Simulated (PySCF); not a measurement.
Finite-field polarisability of N²⁺ (nitrogen, charge +2)

[He] 2s2 2p1, 2P determinant. All numbers are calculated (PySCF 2.14, the non-relativistic Hamiltonian (point nucleus), in def2-TZVPPD). Frozen: 1s2. Energy changes in a uniform field (μhartree):

```json
{"axis": "x", "F (au)": "0.0084", "HF": "-99.276", "MP2": "-91.244", "CCSD": "-88.298", "CCSD(T)": "-88.244"}
{"axis": "x", "F (au)": "0.0168", "HF": "-397.077", "MP2": "-365.042", "CCSD": "-353.215", "CCSD(T)": "-352.997"}
{"axis": "y", "F (au)": "0.009", "HF": "-100.521", "MP2": "-95.289", "CCSD": "-91.459", "CCSD(T)": "-91.411"}
{"axis": "y", "F (au)": "0.018", "HF": "-402.046", "MP2": "-381.145", "CCSD": "-365.829", "CCSD(T)": "-365.637"}
```

By symmetry the remaining axis equals x.

Task: Derive α along x at CCSD(T) from the two fields.

Result: With ΔE = −αF²/2 − γF⁴/24, α = −(16 ΔE(F) − ΔE(2F))/(6F²) = 2.501 bohr³.

Task: And the mean polarisability at each level?

Result: The components xx, yy, zz at CCSD(T) are 2.501, 2.257, 2.501, the third axis being equal by symmetry to one of the two computed. Means: HF 2.703, MP2 2.508, CCSD 2.421, CCSD(T) 2.420 bohr³.
